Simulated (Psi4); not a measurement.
Input for Psi4:
```
memory 2 GB

molecule {
1 1
C    -0.02333821   -0.27178422    1.23058526
N     0.03459018    0.54534707    0.00080941
C    -0.01095720   -0.26891545   -1.23138777
H     0.81917921   -0.96023702    1.25829085
H     0.01259112    0.36354745    2.11314052
H    -0.94632669   -0.84824181    1.24954279
H     0.89993071    1.10048027    0.00580798
H     0.83180433   -0.95731169   -1.25222260
H     0.03383921    0.36847078   -2.11205406
H    -0.93370156   -0.84531649   -1.26097066
H    -0.75367517    1.20537707   -0.00238562
}

set {
  basis def2-sv(p)
}

energy('dlpno-mp2')
print_variables()
```

Task: Give the MP2 correlation energy at the level DLPNO-MP2/def2-SV(P) run with Psi4.

Result: -0.4192 Eh

Task: What number of basis functions does DLPNO-MP2/def2-SV(P) give?

Result: 58

Task: What nuclear repulsion energy does DLPNO-MP2/def2-SV(P) give?

Result: 91.8044 Eh

Task: Estimate the total energy that DLPNO-MP2/def2-SV(P) returns for this input.

Result: -134.9086 Eh
